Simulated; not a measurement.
Someone proposes this structure and relaxes it. W(O)2(OH), ligands placed rigidly round W1: trigonal pyramidal.

```xyz
5

W      0.2409     0.4224     0.8475
O      1.6783     0.4224    -0.0507
O     -0.4780     1.6676    -0.0510
O     -0.5231    -0.9008    -0.1073
H     -0.9182    -1.6116    -0.6384
```
Charge 0, spin multiplicity 2.

Problem. What does the optimisation end at, by PBE0/def2-TZVP with def2 ECPs, unrestricted as run?

Solution. After 12 energy evaluations the energy has fallen by 40.1 kcal/mol and the intended bonds are there, in a shape that is pyramidal, angles summing to 348°. The end point (Cs): first-order saddle, 252i cm⁻¹. The lowest imaginary mode moves mainly H5. The symmetry of the start probably held the run here.
Followed downhill from there, the structure relaxes by a further 0.65 kcal/mol and now the bonds are those of the previous point, in a shape that is pyramidal, angles summing to 350° (now against before: sorted bond angles differing by up to 14°; H–O–W–O torsions 2/140° against 69/70°). The end point (C1): minimum.

Final distances W1–O2 1.705 Å, W1–O3 1.706 Å, W1–O4 1.881 Å; angles at W1 112, 117, 121°.

At the end point <S²> = 0.76. Spin–orbit coupling is left out, which matters for heavy atoms. The multiplicity was held at 2; other spin states were not compared, and one may lie lower. Bonds are judged by distance (1.2 times the sum of covalent radii, 1.32 for bridging hydrogen, 1.5 where pieces are held stiffly; atoms across a flat four-ring of two O, N, S or halogen bridges, and doubly bridged s-block atoms, are not joined).
